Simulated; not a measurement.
Results of a calculation; reference values are marked as such.
The nobelium ion No37+, 65 electrons, occupied as [Kr] 4d10 4f14 5s2 5p3. Level of theory: scalar-relativistic Kohn-Sham, exchange-only LDA, spin-polarised, spherical densities, point nucleus; open shells are filled with parallel spins first (spin-orbit coupling, left out, can overturn this in heavy ions) (a radial shooting solver on a logarithmic mesh with Libxc functionals).

Unscreened Slater integrals over Kohn-Sham orbitals (cm^-1). They are taken over the spin-up orbitals.

integral    value
F0(5p,5p)  353580
F2(5p,5p)  189500
F0(5p,5s)  368620
G1(5p,5s)  240500
F0(5p,4f)  430920
F2(5p,4f)  144250
G2(5p,4f)   42694
G4(5p,4f)   40754
F0(5p,4d)  427250
F2(5p,4d)  149540
G1(5p,4d)   42326
G3(5p,4d)   43488
F0(5s,5s)  387080
F0(5s,4f)  462610
G3(5s,4f)   53978
F0(5s,4d)  458280
G2(5s,4d)   58083
F0(4f,4f)  697220
F2(4f,4f)  366970
F4(4f,4f)  238830
F6(4f,4f)  174520
F0(4f,4d)  670580
F2(4f,4d)  333900
F4(4f,4d)  216630
G1(4f,4d)  352590
G3(4f,4d)  239420
G5(4f,4d)  174720
F0(4d,4d)  657030
F2(4d,4d)  334750
F4(4d,4d)  226810

Derived for the open shells (J is the average intra-shell exchange parameter used in DFT+U). 5p: J = F2/5 = 37900 cm^-1.

The run behind this needed 0.28 s on one thread (processor not recorded).
